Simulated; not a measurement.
The numbers below are computed, except where a source is named.
All-electron atom: Mn III in [Ar] 3d5.

Code: a radial shooting solver on a logarithmic mesh with Libxc functionals. Model: scalar-relativistic Kohn-Sham, PBE, spin-unpolarised, spherical densities, point nucleus.

Energy parts (eV):
part                      energy
total                 -31494.819
kinetic                31843.261
electron-nucleus      -74777.758
Hartree                12842.507
exchange-correlation   -1402.830

Orbitals (lengths in bohr, moments of r in powers of bohr; <r^-3> diverges for s and p1/2):
orbital  occ.  eigenvalue (eV)  <r^-3>
1s          2        -6447.610       -
2s          2        -761.5533       -
2p          6        -647.8318   418.5
3s          2        -103.7016       -
3p          6         -72.4292   51.15
3d          5         -24.3178   4.207

The highest occupied level is 3d at -24.318 eV. The density falls to 0.001 e/bohr^3 at r = 3.10 bohr.

Run time: the calculation behind this took 0.08 s of wall time on one thread (processor not recorded).
